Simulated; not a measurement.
Bh4+, configuration [Rn] 5f14 6d3. Method: Dirac Kohn-Sham, LDA (Slater exchange, Perdew-Wang correlation), spin-unpolarised, spherical densities, point nucleus; open shells fill j = l - 1/2 first; computed with a radial shooting solver on a logarithmic mesh with Libxc functionals.

Radial electron density D(r) = 4 pi r^2 rho(r):

```
   r/bohr * D(r) (the largest magnitude, 215, reaches the edge; | marks zero)
0.0005483 |       *
0.0007372 |          *
0.0009991 |              *
 0.001343 |                   *
 0.001821 |                         *
 0.002448 |                                *
 0.003317 |                                       *
  0.00446 |                                            *
 0.006044 |                                               *
 0.008126 |                                             *
  0.01101 |                                         *
  0.01493 |                                       *
  0.02007 |                                           *
   0.0272 |                                                    *
  0.03657 |                                                     *
  0.04956 |                                              *
  0.06663 |                                              *
   0.0903 |                                                      *
   0.1214 |                                               *
   0.1645 |                                    *
   0.2212 |                                         *
   0.2998 |                               *
   0.4031 |                *
   0.5463 |                *
   0.7345 |           *
   0.9954 |      *
    1.338 |   *
    1.814 |*
    2.438 *
    3.305 *
    4.443 *
    6.022 *
```

D(r) has 5 maxima, at r = 0.00624, 0.0332, 0.0955, 0.227, 0.521 bohr, and minima at 0.0143, 0.0586, 0.166, 0.458 bohr, inside which lie 2.18, 10.67, 30.43, 63.83 electrons.

Run time: the calculation behind this took 0.4 s of wall time on one thread (processor not recorded).
